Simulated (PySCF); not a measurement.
C4H6OS, SMILES O=C1CC[C@@H]1S. Heavy atoms are numbered as in [O:1]=[C:2]1[CH2:3][CH2:4][C@@H:5]1[SH:6]. Hydrogens are named by the atom that carries them.

Geometry optimised at PBE-D3(BJ)/def2-SVP. The structure was generated by enumeration; whether it is a known compound was not checked. Other conformers were not sampled.

Method: M06-2X/def2-TZVP (PySCF).

ESP charges are fitted to the potential on shells at 1.4 to 2.0 van der Waals radii. Atomic charges (e), one atom of each kind:

| atom | ESP fit | IAO | meta-Löwdin | Löwdin |
|---|---|---|---|---|
| O1 | -0.45 | -0.39 | -0.38 | 0.14 |
| C2 | 0.45 | 0.40 | 0.39 | -0.31 |
| C3 (CH2) | -0.22 | -0.33 | -0.26 | -0.21 |
| C4 (CH2) | -0.15 | -0.26 | -0.20 | -0.23 |
| C5 (CH) | -0.16 | -0.27 | -0.21 | -0.45 |
| S6 (SH) | -0.28 | -0.03 | -0.06 | 0.28 |
| H on C3 | 0.12 | 0.16 | 0.13 | 0.14 |
| H on C4 | 0.09 | 0.15 | 0.12 | 0.14 |
| H on C5 | 0.20 | 0.17 | 0.14 | 0.16 |
| H on S6 | 0.22 | 0.09 | 0.09 | 0.05 |

Computed Mayer and Wiberg (Löwdin basis) orders of the bonds:
```
bond   Mayer  Wiberg
-----  -----  ------
O1–C2   2.15    2.75
C2–C3   0.93    1.13
C3–C4   0.92    1.16
C2–C5   0.93    1.10
C4–C5   0.92    1.14
C5–S6   1.05    1.51
```
